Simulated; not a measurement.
Values are calculated unless marked as measured or tabulated.
Q: Neutral roentgenium, [Rn] 5f14 6d10 7s1. Code: a radial shooting solver on a logarithmic mesh with Libxc functionals. Model: non-relativistic Kohn-Sham, LDA (Slater exchange, Perdew-Wang correlation), spin-polarised, spherical densities, point nucleus. Every spin shell is full or empty, so the densities are truly spherical. Functionals are evaluated on that one density, not self-consistently. Rank these orbital-free kinetic functionals by their error against the exact value of the orbitals, and give that value: Thomas-Fermi, von Weizsacker, TF + vW, TF + vW/5, LC94, APBEK, revAPBEK, Perdew 92, Thakkar, LKT, PG1, DePristo-Kress, Ernzerhof.

A: Exact: 40060.0 hartree. From best to worst, with 100 (|E| - |E exact|)/|E exact| (equal figures are ties): LC94 +0.04, APBEK +0.05, revAPBEK +0.17, DePristo-Kress -0.20, Ernzerhof -0.45, Perdew 92 -0.62, Thakkar -0.86, TF + vW/5 +2.19, Thomas-Fermi -4.14, PG1 +10.93, LKT +14.07, TF + vW +27.53, von Weizsacker -68.33.

The run behind this took 0.25 s of wall time on one thread (processor not recorded).
